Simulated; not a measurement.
Species: Fr+. Configuration: [Rn] 7s(up 0, down 0).

Method: scalar-relativistic Kohn-Sham, SCAN, spin-polarised, spherical densities, finite nucleus; meta-GGA in the generalised Kohn-Sham scheme; Fermi nuclear charge, rms radius 5.6951 fm; computed with a radial shooting solver on a logarithmic mesh with Libxc functionals.

Energy parts (hartree):
part                       energy
total                 -24251.9920
kinetic                27898.9789
electron-nucleus      -60880.4272
Hartree                 9158.7713
exchange-correlation    -429.3150

Orbitals (lengths in bohr, moments of r in powers of bohr; <r^-3> diverges for s and p1/2):
orbital  occ.  eigenvalue (hartree)  <r^-3>
1s          2             -3727.449       -
2s          2             -683.3027       -
2p          6             -577.6924   37610
3s          2             -169.2449       -
3p          6             -139.3359    8934
3d         10             -111.0196    1038
4s          2             -41.37327       -
4p          6             -31.54256    2272
4d         10             -20.83265   237.9
4f         14              -9.25219   51.05
5s          2              -8.46702       -
5p          6              -5.57153   480.7
5d         10              -2.34782   38.33
6s          2              -1.26479       -
6p          6              -0.65556   61.45

The highest occupied level is 6p at -17.839 eV. The electron density at the nucleus is 4.457e+06 e/bohr^3 (large components only). The density falls to 0.001 e/bohr^3 at r = 4.18 bohr.

The calculation behind this took 0.23 s on one thread (processor not recorded).
